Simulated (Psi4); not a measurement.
C3H6Cl, charge +1, singlet, at a GFN2-xTB geometry (a state made from the parent by changing its charge). Base run: B3LYP/STO-3G in Psi4.

Psi4 was given this input:
```
memory 2 GB

molecule {
1 1
  C    -1.07175812    0.22592028   -1.22993607
  C     0.05452937    0.08696644   -0.32398934
  C     1.41248998    0.31471623   -0.78567211
  Cl   -0.21158326   -0.33507559    1.24940613
  H    -1.38008408    1.28080775   -1.23721118
  H    -0.79585246   -0.00096702   -2.26031663
  H    -1.94708572   -0.34181909   -0.91872643
  H     1.80922614   -0.63456906   -1.17219178
  H     2.09125907    0.61704149    0.01054638
  H     1.44788511    1.01017346   -1.62441962
}

set basis sto-3g

energy('b3lyp')
print_variables()
```

The base run was repeated with changes; each row names its change, and settings that it needs were set with it.

| change | ΔE vs base (mEh) | SCF cycles | grid points | basis functions |
|---|---|---|---|---|
| base | 0.000 | 8 | 211397 | 30 |
| cholesky_tolerance = 1e-6 (with scf_type cd) | 1.529 | 8 | 211397 | 30 |
| level_shift = 0.3 | 0.000 | 7 | 211397 | 30 |
| dft_spherical_points = 434 | -0.001 | 8 | 303559 | 30 |
| guess = huckel | 0.000 | 11 | 211397 | 30 |
| dft_radial_points = 50 | 0.010 | 8 | 143032 | 30 |
| cholesky_tolerance = 1e-3 (with scf_type cd) | 0.907 | 8 | 211397 | 30 |
| dft_spherical_points = 974 | -0.001 | 8 | 680473 | 30 |
| scf_type = pk | 1.525 | 8 | 211397 | 30 |
| dft_radial_points = 150 | 0.001 | 8 | 419274 | 30 |
| damping_percentage = 50 | -0.004 | 67 | 211397 | 30 |
| dft_radial_scheme = multiexp | 0.002 | 8 | 224169 | 30 |
| scf_initial_accelerator = ediis | 0.000 | 8 | 211397 | 30 |
